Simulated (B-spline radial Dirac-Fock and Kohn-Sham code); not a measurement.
## X-ray emission lines of No¹¹⁺

System: nobelium as No¹¹⁺ in the configuration [Rn] 5f5 (tabulated as the ground configuration, which this calculation does not bear out).

The computed values come from a radial atomic solver: relaxed Dirac-Fock hole states (ΔSCF) with Breit and QED corrections and a finite nucleus. A line energy is the difference of two single-hole energies; the list is a selection of electric-dipole transitions between resolved j subshells. No correlation.

```
        line  energy (eV)  wavelength (Å)
 Kβ2' (K-N3)     147720.8        0.083931
Kβ2'' (K-N2)     147298.5        0.084172
  Kβ1 (K-M3)     143479.2        0.086413
  Kβ3 (K-M2)     141952.5        0.087342
  Kα1 (K-L3)     127344.4        0.097361
  Kα2 (K-L2)     120940.0         0.10252
 Lγ4 (L1-O3)      28946.0         0.42833
 Lγ6 (L2-O4)      28106.4         0.44112
 Lγ3 (L1-N3)      27756.7         0.44668
 Lγ2 (L1-N2)      27334.3         0.45358
 Lγ1 (L2-N4)      27105.8         0.45741
 Lγ5 (L2-N1)      26150.2         0.47412
 Lβ3 (L1-M3)      23515.0         0.52726
 Lβ1 (L2-M4)      23221.0         0.53393
 Lβ4 (L1-M2)      21988.4         0.56386
 Lβ5 (L3-O5)      21719.5         0.57084
 Lβ7 (L3-O1)      21362.9         0.58037
 Lβ2 (L3-N5)      20775.5         0.59678
Lβ15 (L3-N4)      20701.4         0.59892
  Lη (L2-M1)      20566.7         0.60284
```
